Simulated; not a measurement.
The gradient vanishes at this geometry of C2H5AlO (drawn as C=[CH][AlH][OH]).

```xyz
9

C     -1.3642    -1.0796     0.5019
C     -0.8991     0.1142     0.1245
Al     0.9850     0.3155    -0.2463
O      1.5651     1.8375    -0.7260
H     -0.7103    -1.9441     0.6066
H     -2.4135    -1.2634     0.7263
H     -1.6201     0.9268     0.0442
H      1.9739    -0.9174    -0.1058
H      2.4832     2.0104    -0.9254
```
Charge 0, spin multiplicity 1.

Problem. Is this stationary point a minimum or a saddle point for PBE0/def2-TZVP, restricted? Give the evidence from the Hessian.

Solution. Minimum. Modes (cm⁻¹): 86, 133, 280, 352, 439, 528 (the lowest ones). The multiplicity was held at 1; other spin states were not compared, and one may lie lower.
